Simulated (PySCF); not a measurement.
BFO, charge -1, doublet, at a GFN2-xTB geometry (a state made from the parent by changing its charge; the spin is typed, not shown lowest) (a gas-phase anion, which may not be bound at this level).

PySCF was given this input:
```python
from pyscf import gto, scf, dft

mol = gto.M(
    atom='''
F    -1.246835    0.252425    0.110093
B     0.200928   -0.491199   -0.309364
O     1.277110    0.023021    0.069498
''',
    basis='6-31g',
    charge=-1,
    spin=1,
    verbose=4,
)

mf = dft.ROKS(mol)
mf.xc = 'blyp'
mf.kernel()
```

**Question.** What does this run give for the total energy?

**Answer.** 
```yaml
total_energy: -199.8793 Eh
```

A gas-phase anion may not be bound at this level; its values then depend on the basis.

These values belong to the state on which the SCF converged, which isn't shown to be the lowest.
